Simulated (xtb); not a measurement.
xtb input (GFN2-xTB):

```bash
xtb mol.xyz --gfn 2 --sp --chrg 0 --uhf 1
```
mol.xyz:
```
3

N      0.01342490    -0.00536040    -0.32055228
O      1.05220958     0.29165239     0.17971679
O     -1.06395637    -0.28696204     0.10076646
```

Output:

```
           -------------------------------------------------
          |                Calculation Setup                |
           -------------------------------------------------

           -------------------------------------------------
          |                 G F N 2 - x T B                 |
           -------------------------------------------------

        Reference                      10.1021/acs.jctc.8b01176
      * Hamiltonian:
        H0-scaling (s, p, d)           1.850000    2.230000    2.230000
        zeta-weighting                 0.500000
      * Dispersion:
        s8                             2.700000
        a1                             0.520000
        a2                             5.000000
        s9                             5.000000
      * Repulsion:
        kExp                           1.500000    1.000000
        rExp                           1.000000
      * Coulomb:
        alpha                          2.000000
        third order                    shell-resolved
        anisotropic                    true
        a3                             3.000000
        a5                             4.000000
        cn-shift                       1.200000
        cn-exp                         4.000000
        max-rad                        5.000000

          ...................................................
          :                      SETUP                      :
          :.................................................:
          :  # basis functions                  12          :
          :  # atomic orbitals                  12          :
          :  # shells                            6          :
          :  # electrons                        17          :
          :  max. iterations                   250          :
          :  Hamiltonian                  GFN2-xTB          :
          :  restarted?                      false          :
          :  GBSA solvation                  false          :
          :  PC potential                    false          :
          :  electronic temp.          300.0000000     K    :
          :  accuracy                    1.0000000          :
          :  -> integral cutoff          0.2500000E+02      :
          :  -> integral neglect         0.1000000E-07      :
          :  -> SCF convergence          0.1000000E-05 Eh   :
          :  -> wf. convergence          0.1000000E-03 e    :
          :  Broyden damping             0.4000000          :
          :  net charge                          0          :
          :  unpaired electrons                  1          :
          ...................................................

 iter      E             dE          RMSdq      gap      omega  full diag
   1    -10.8561815 -0.108562E+02  0.886E+00    1.94       0.0  T
   2    -10.9480107 -0.918293E-01  0.248E+00    1.63       1.0  T
   3    -10.9482299 -0.219154E-03  0.147E+00    1.55       1.0  T
   4    -10.9483301 -0.100159E-03  0.147E-01    1.45       1.0  T
   5    -10.9483308 -0.701138E-06  0.148E-02    1.46       3.9  T
   6    -10.9483310 -0.235478E-06  0.732E-03    1.46       7.9  T
   7    -10.9483310 -0.703408E-08  0.106E-03    1.46      54.4  T
   8    -10.9483310 -0.136322E-08  0.332E-04    1.46     174.2  T
   9    -10.9483310 -0.100986E-10  0.113E-05    1.46    5103.1  T

   *** convergence criteria satisfied after 9 iterations ***

         #    Occupation            Energy/Eh            Energy/eV
      -------------------------------------------------------------
         1        2.0000           -0.8227182             -22.3873
       ...           ...                  ...                  ...
         3        2.0000           -0.6867718             -18.6880
         4        2.0000           -0.6822605             -18.5653
         5        2.0000           -0.6564887             -17.8640
         6        2.0000           -0.6315929             -17.1865
         7        2.0000           -0.5339130             -14.5285
         8        2.0000           -0.5225950             -14.2205
         9        1.0000           -0.3909935             -10.6395 (HOMO)
        10                         -0.3373429              -9.1796 (LUMO)
        11                          0.1387306               3.7751
        12                          0.5016132              13.6496
      -------------------------------------------------------------
                  HL-Gap            0.0536507 Eh            1.4599 eV
             Fermi-level           -0.4104805 Eh          -11.1697 eV

 SCC (total)                   0 d,  0 h,  0 min,  0.002 sec
 SCC setup                      ...        0 min,  0.000 sec (  5.124%)
 Dispersion                     ...        0 min,  0.000 sec (  1.480%)
 classical contributions        ...        0 min,  0.000 sec (  0.953%)
 integral evaluation            ...        0 min,  0.000 sec ( 11.578%)
 iterations                     ...        0 min,  0.001 sec ( 58.764%)
 molecular gradient             ...        0 min,  0.000 sec ( 15.372%)
 printout                       ...        0 min,  0.000 sec (  6.251%)

         :::::::::::::::::::::::::::::::::::::::::::::::::::::
         ::                     SUMMARY                     ::
         :::::::::::::::::::::::::::::::::::::::::::::::::::::
         :: total energy             -10.905405905233 Eh    ::
         :: gradient norm              0.031624295134 Eh/a0 ::
         :: HOMO-LUMO gap              1.459909214936 eV    ::
         ::.................................................::
         :: SCC energy               -10.948330998328 Eh    ::
         :: -> isotropic ES            0.022368700584 Eh    ::
         :: -> anisotropic ES          0.006908710807 Eh    ::
         :: -> anisotropic XC         -0.001025847882 Eh    ::
         :: -> dispersion             -0.000650651097 Eh    ::
         :: repulsion energy           0.042925093095 Eh    ::
         :: add. restraining           0.000000000000 Eh    ::
         :: total charge               0.000000000000 e     ::
         :::::::::::::::::::::::::::::::::::::::::::::::::::::

           -------------------------------------------------
          |                Property Printout                |
           -------------------------------------------------

    * Orbital Energies and Occupations

         #    Occupation            Energy/Eh            Energy/eV
      -------------------------------------------------------------
         1        2.0000           -0.8227182             -22.3873
         2        2.0000           -0.7985428             -21.7295
         3        2.0000           -0.6867718             -18.6880
         4        2.0000           -0.6822605             -18.5653
         5        2.0000           -0.6564887             -17.8640
         6        2.0000           -0.6315929             -17.1865
         7        2.0000           -0.5339130             -14.5285
         8        2.0000           -0.5225950             -14.2205
         9        1.0000           -0.3909935             -10.6395 (HOMO)
        10                         -0.3373429              -9.1796 (LUMO)
        11                          0.1387306               3.7751
        12                          0.5016132              13.6496
      -------------------------------------------------------------
                  HL-Gap            0.0536507 Eh            1.4599 eV
             Fermi-level           -0.4104805 Eh          -11.1697 eV

     #   Z          covCN         q      C6AA      α(0)
     1   7 N        1.846     0.459    14.953     5.731
     2   8 O        0.924    -0.230    18.532     5.773
     3   8 O        0.924    -0.230    18.532     5.773

 Mol. C6AA /au·bohr⁶  :        155.408179
Note: The following floating-point exceptions are signalling: IEEE_DENORMAL
normal termination of xtb
 Mol. C8AA /au·bohr⁸  :       3225.304137
 Mol. α(0) /au        :         17.277267

Wiberg/Mayer (AO) data.
largest (>0.10) Wiberg bond orders for each atom

 ---------------------------------------------------------------------------
     #   Z sym  total        # sym  WBO       # sym  WBO       # sym  WBO
 ---------------------------------------------------------------------------
     1   7 N    3.472 --     2 O    1.736     3 O    1.736
     2   8 O    2.192 --     1 N    1.736     3 O    0.456
     3   8 O    2.192 --     1 N    1.736     2 O    0.456
 ---------------------------------------------------------------------------

Topologies differ in total number of bonds
Writing topology from bond orders to xtbtopo.mol

molecular dipole:
                 x           y           z       tot (Debye)
 q only:        0.017      -0.007      -0.400
   full:        0.015      -0.006      -0.353       0.898
molecular quadrupole (traceless):
                xx          xy          yy          xz          yz          zz
 q only:       -1.835      -0.753       0.714      -0.111      -0.025       1.121
  q+dip:       -3.216      -1.383       1.464      -0.185      -0.053       1.752
   full:       -3.416      -1.576       1.919      -0.180      -0.073       1.497

           -------------------------------------------------
          | TOTAL ENERGY              -10.905405905233 Eh   |
          | GRADIENT NORM               0.031624295134 Eh/α |
          | HOMO-LUMO GAP               1.459909214936 eV   |
           -------------------------------------------------

------------------------------------------------------------------------
------------------------------------------------------------------------
 total:
 SCF:
```
